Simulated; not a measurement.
Reactions of CH₄BrClOSi, SMILES `C[Si](O)(Cl)Br`.

Calculated with an electronic-structure code (gas phase, PBE0-D4/def2-TZVP geometries, no zero-point term in ΔE). CBS: MP2 limit from def2 TZ/QZ plus the TZ coupled-cluster correction, frozen cores. This one scheme is used for every species. Elements past krypton have def2 core potentials. For Br, Ge, Mg, Sn, Zr outer-core shells are correlated without core-valence functions, which leaves a few kJ/mol of doubt a bond. Scalar relativity is left out up to krypton. One conformer a species, not always the lowest.

| reaction | MP2/CBS(def2) (kJ/mol) | CCSD(T)/CBS(def2) (kJ/mol) |
| --- | --- | --- |
| `C[Si](O)(Cl)Br` + `N[SiH]([SiH3])S` → `CS[SiH](N)[SiH3]` + `O[SiH](Cl)Br` | 69 | 69 |
| `C[Si](O)(Cl)Br` + `[F][Mg][O][SiH3]` → `C[Si](O)(Br)O[SiH3]` + `[F][Mg][Cl]` | -65 | -70 |
| `C[Si](O)(Cl)Br` + CH₄ → `C[Si](C)(O)Cl` + HBr | 109 | 101 |
| `C[Si](O)(Cl)Br` + `FCCF` → `O[SiH](Cl)Br` + `CC(F)CF` | 44 | 41 |
| `C[Si](O)(Cl)Br` + `[NH2][SnH]([F])[Cl]` → `C[Si](N)(O)Cl` + `[F][SnH]([Cl])[Br]` | -54 | -57 |
| `C[Si](O)(Cl)Br` + `CO[SiH](C)F` → `C[Si](F)(Cl)Br` + `CO[SiH](C)O` | 16 | 16 |
| `C[Si](O)(Cl)Br` + `[CH3][Mg][OH]` → `C[Si](C)(O)Cl` + `[OH][Mg][Br]` | -119 | -121 |
| `C[Si](O)(Cl)Br` + `CCCC(C)C` → `CCCC(C)CC` + `O[SiH](Cl)Br` | 63 | 60 |
| `C[Si](O)(Cl)Br` + `C[O][Zr]([CH3])([OH])[Cl]` → `C[Si](O)(O)Br` + `C[O][Zr]([CH3])([Cl])[Cl]` | -42 | -44 |
| `C[Si](O)(Cl)Br` + `[F][Ge][Cl]` → `C[Si](O)(F)Cl` + `[Cl][Ge][Br]` | -65 | -69 |

Largest T1 diagnostic: 0.016, for `C[O][Zr]([CH3])([OH])[Cl]`.

Wall times of runs on species here (2 to 23 atoms): PBE0-D4/def2-TZVP relaxation (28 runs), 0.85 to 88 s each on 2 to 4 threads, plus one NVIDIA H100 GPU for 8 of the runs; PBE0-D4/def2-TZVP vibrational analysis (22 runs), 1.7 s to 5.1 min each on 2 to 4 threads, plus one NVIDIA H100 GPU for 2 of the runs. They ran on various AMD EPYC, Arm Neoverse and Intel Xeon processors (where recorded). Some hosts and some GPUs were shared, so the times are rough. The program was a development build.
